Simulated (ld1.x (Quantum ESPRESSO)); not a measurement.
**Debugging a pseudopotential input (radium (Ra), ld1.x (Quantum ESPRESSO) 7.5)**

Command:

```bash
ld1.x < Ra.in > Ra.out
```

Input:

```
&input
   title='Ra', zed=88., rel=2, dft='PZ', iswitch=3,
   config='[Rn] 5f-2 6d0 7s2 7p0', rel_dist='average',
   nld=7, rlderiv=4.30, eminld=-5.0, emaxld=5.0, deld=0.02
 /
 &inputp
   pseudotype=3, tm=.false., lloc=-1, rcloc=1.90,
   nlcc=.false.,
   file_pseudopw='Ra.UPF', file_wfcaegen='ae.wfc', file_wfcncgen='nc.wfc', file_beta='beta', file_chi='chi', file_wfcusgen='us.wfc'
 /
7
6S  1  0   2.00   0.00  2.10  2.45  0.0
7S  2  0   2.00   0.00  2.10  2.45  0.0
6P  2  1   6.00   0.00  2.70  3.05  0.0
7P  3  1   0.00   0.00  2.70  3.05  0.0
6D  3  2   0.00   0.00  3.50  3.95  0.0
6D  3  2   0.00   3.95  3.50  3.95  0.0
5F  4  3  -2.00   0.30  3.10  3.40  0.0
 &test
   configts(1)='6s2 6p6 6d0 7s2 7p0'
 /
```

Output (end):

```
     s(6P/6P) =  1.000000  <r> =   1.9143  <r2> =    4.1358  r(max) =   1.6865
     s(6P/6P) =  1.000000  <r> =   2.1797  <r2> =    5.3757  r(max) =   1.8873
     s(6D/6D) =  1.000000  <r> =   4.0841  <r2> =   20.1562  r(max) =   2.9599
     s(6D/6D) =  1.000000  <r> =   4.3446  <r2> =   22.8362  r(max) =   3.1117
     s(7S/7S) =  1.000000  <r> =   4.6846  <r2> =   24.7837  r(max) =   4.0457
     s(7P/7P) =  1.000000  <r> =   6.1728  <r2> =   43.3791  r(max) =   5.1948
     s(7P/7P) =  1.000000  <r> =   7.0117  <r2> =   55.9785  r(max) =   5.9606

     ------------------------ End of All-electron run ------------------------

     --------------------- Generating US pseudopotential ---------------------

      Generating local potential from pseudized AE potential:
      Matching radius rcloc =   1.9000

      Local pseudo, rcloc= 1.911 Estimated cut-off energy=     6.82 Ry

     Fully relativistic calculation: |psi|^2

     Wfc 6S LC norm =  0.99978111 SC norm =  0.00021889 missing  0.00000000

     Wfc 7S LC norm =  0.99997342 SC norm =  0.00002546 missing  0.00000112

     Wfc 6P LC norm =  0.99983333 SC norm =  0.00016666 missing  0.00000001

     Wfc 6P LC norm =  0.99987124 SC norm =  0.00012867 missing  0.00000009

     Wfc 7P LC norm =  0.99998554 SC norm =  0.00001431 missing  0.00000015

     Wfc 7P LC norm =  0.99998858 SC norm =  0.00000990 missing  0.00000152

     Wfc 6D LC norm =  0.99996408 SC norm =  0.00003589 missing  0.00000004

     Wfc 6D LC norm =  0.99996862 SC norm =  0.00002918 missing  0.00000221

      Wfc   6S  rcut= 2.112  Estimated cut-off energy=       29.37 Ry
     l=   0 Node at 0.52737848
      This function has    1 nodes for 0 < r <    2.112

 %%%%%%%%%%%%%%%%%%%%%%%%%%%%%%%%%%%%%%%%%%%%%%%%%%%%%%%%%%%%%%%%%%%%%%%%%%%%%%
     Error in routine compute_phi (1):
     phi has nodes before r_c
 %%%%%%%%%%%%%%%%%%%%%%%%%%%%%%%%%%%%%%%%%%%%%%%%%%%%%%%%%%%%%%%%%%%%%%%%%%%%%%

     stopping ...
```

**Question.** This input was made by a single change from one that runs to its end. What was changed?

**Answer.** The change: tm switched. The program stops during the generation: "compute_phi: phi has nodes before r_c". Messages: US requires at least two energies per channel 5F.

Cost: of two timed runs behind this (1 unconverged or failed), the shorter lasted 0.19 s of wall time and the longer 2.5 s, on one thread (processor not recorded).
